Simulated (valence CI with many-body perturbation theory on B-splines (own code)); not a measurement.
**Ladder of approximations for Sg II**

Calculated by configuration interaction combined with many-body perturbation theory (CI+MBPT): five valence electrons over a frozen Dirac-Fock core [Rn] 5f14, a basis of 7 s, 7 p, 8 d, 6 f, 4 g, 1 h functions for each j, with the one-electron correlation potential Σ1, the two-electron term Σ2, the three-electron term Σ3, Breit, model QED; selected CI, second order for the rest, scaled by the run's own slope (own B-spline code, finite nucleus).

For open d shells near neutrality this method errs by about 400 cm⁻¹ on average, and by 1,000 to 3,000 in the worst levels. Among the levels kept, up to 1300 cm⁻¹ of a level comes from second order outside the variational space, and about a tenth of that is noise between levels of different J, which matters for small intervals.

Each rung adds one term. CI alone is the Dirac-Coulomb CI over the frozen core; QED comes last and gives the full result, which names the levels. Energies are above 6d3 7s2 4F_3/2 on the same rung, in cm⁻¹. A blank means that the level has no clear partner on that rung.

Names give the largest LS component (configuration and term), which can be under half, so a name can repeat, a term be missing and a line seem to break the LS rules; names also repeat where a configuration has a term twice. Letters in brackets count levels of one name in rising energy.

```tsv
Level	CI alone	+ Σ1	+ Σ2	+ Σ3	+ Breit	Full
6d4 7s 4P_1/2 [a]	8128	8064	5205	5319	5164	4930
6d3 7s2 4F_5/2	5666	7167	7093	7084	6977	7003
6d3 7s2 4P_3/2		9810	8819	8908	8730	8589
6d3 7s2 4F_7/2	9185	11117	11268	11244	11098	11121
6d4 7s 6D_3/2		16414	13054	13091	12880	12747
6d4 7s 6D_1/2	14993	15416	13337	13374	13173	13072
6d3 7s2 2G_9/2 [a]	10992	12916	13321	13282	13132	13150
6d4 7s 6D_5/2			15068	15142	14835	14591
6d3 7s2 4P_5/2			17291	17361	17124	17076
6d4 7s 6D_7/2	21080		17889	17928	17608	17371
6d4 7s 6D_9/2			18817	18818	18533	18345
6d3 7s2 2G_7/2	16117		19432	19410	19196	19199
6d3 7s2 2D_3/2 [a]	18444	21145	20813	20843	20594	20596
6d3 7s2 2P_1/2	19369	22166	21803	21835	21608	21549
6d3 7s2 2D_5/2	20303	22988	22122	22192	21949	21891
6d3 7s2 4F_9/2			23062	23007	22726	22722
6d3 7s2 2F_5/2		26188	25194	25222	24967	24831
6d4 7s 4H_7/2	28704		26042	25955	25681	25419
6d4 7s 4P_1/2 [b]	27737	28058	26055	25895	25673	25447
6d3 7s2 2F_7/2	24911		27521	27525	27255	27194
6d4 7s 4D_3/2	30038	30610	28102	27996	27729	27453
6d4 7s 4H_9/2 [a]	30137		28257	28168	27849	27591
6d2 7s2 7p 4G°_5/2 [a]	17925	20798	27405	27386	27616	27712
6d3 7s 7p 6G°_3/2	21320	23375	27868	27873	27979	27839
6d3 7s2 2H_11/2	23774	27359	28245	28131	27892	27954
6d4 7s 4G_5/2		31455	28983	28922	28622	28418
6d3 7s 7p 4D°_1/2	22214	24632	29046	29220	29311	29187
6d4 7s 4H_11/2	33196	34830	31818	31730	31367	31116
6d3 7s2 2G_9/2 [b]	26786		31579	31530	31193	31208
6d3 7s2 2P_3/2	27343	31935	32102	32120	31785	31744
6d4 7s 4G_7/2	33618	35236	32484	32402	32051	31800
```

Task: How does the ionisation energy move along the ladder, and which term matters most?

Result: CI alone 16.327, + Σ1 17.056, + Σ2 16.784, + Σ3 16.755, + Breit 16.738, + QED 16.713 eV. The largest step is Σ1, 0.729 eV. NIST lists 17.1 ± 0.5 eV (semi-empirical).

Timing: the calculation behind this needed 15 min on one thread of Intel Xeon at 2.3 GHz. The host was shared, so the time is rough.
